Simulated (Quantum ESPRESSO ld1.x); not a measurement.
Values are calculated unless marked as measured or tabulated.
Fm+, configuration [Hg] 5f12 6p5.75 7s1.25 (fractional occupations, a model configuration).

Level of theory: Dirac Kohn-Sham, relativistic LDA (MacDonald-Vosko exchange, VWN5 correlation), spin-unpolarised, spherical densities, point nucleus; open shells are shared between the two j in proportion to 2j + 1 (ld1.x of Quantum ESPRESSO 7.5).

Energy parts (hartree):
total: -34812.14
kinetic: 44900.72
electron-nucleus: -92073.82
Hartree: 12810.64
exchange-correlation: -449.68

Orbitals (lengths in bohr, moments of r in powers of bohr; r(90%) holds 90 % of the orbital's charge):
\begin{tabular}{lrrrr}
orbital & occ. & eigenvalue (hartree) & <1/r> & r(90%) \\ \hline
1s1/2 & 2 & -5195.82 & 144.0 & 0.0225 \\
2s1/2 & 2 & -1003.40 & 37.10 & 0.0791 \\
2p1/2 & 2 & -969.539 & 36.86 & 0.0680 \\
2p3/2 & 4 & -758.053 & 25.03 & 0.0831 \\
3s1/2 & 2 & -260.177 & 13.34 & 0.192 \\
3p1/2 & 2 & -244.936 & 13.20 & 0.184 \\
3p3/2 & 4 & -195.059 & 10.04 & 0.212 \\
3d3/2 & 4 & -172.053 & 9.955 & 0.189 \\
3d5/2 & 6 & -162.418 & 9.379 & 0.196 \\
4s1/2 & 2 & -69.5302 & 5.720 & 0.401 \\
4p1/2 & 2 & -62.5203 & 5.596 & 0.402 \\
4p3/2 & 4 & -48.9586 & 4.510 & 0.455 \\
4d3/2 & 4 & -38.1440 & 4.344 & 0.457 \\
4d5/2 & 6 & -35.7255 & 4.140 & 0.472 \\
4f5/2 & 6 & -21.3958 & 3.906 & 0.465 \\
4f7/2 & 8 & -20.7208 & 3.829 & 0.472 \\
5s1/2 & 2 & -16.1800 & 2.601 & 0.801 \\
5p1/2 & 2 & -13.2919 & 2.484 & 0.832 \\
5p3/2 & 4 & -9.75491 & 2.065 & 0.948 \\
5d3/2 & 4 & -5.59255 & 1.848 & 1.06 \\
5d5/2 & 6 & -5.06780 & 1.764 & 1.10 \\
6s1/2 & 2 & -2.48084 & 1.075 & 1.79 \\
6p1/2 & 1.91667 & -1.62696 & 0.9504 & 2.03 \\
6p3/2 & 3.83333 & -1.08880 & 0.7656 & 2.46 \\
5f5/2 & 5.14286 & -0.52204 & 1.235 & 1.76 \\
5f7/2 & 6.85714 & -0.44934 & 1.192 & 1.84 \\
7s1/2 & 1.25 & -0.37579 & 0.3664 & 4.95 \\
\end{tabular}

The highest occupied level is 7s1/2 at -10.226 eV. Summed over all electrons, <r^2> = 68.80 bohr^2, which gives a Langevin (diamagnetic) susceptibility term of -54.5 x 10^-6 cm^3/mol.

The calculation behind this needed 1.1 s of wall time on one thread (processor not recorded).
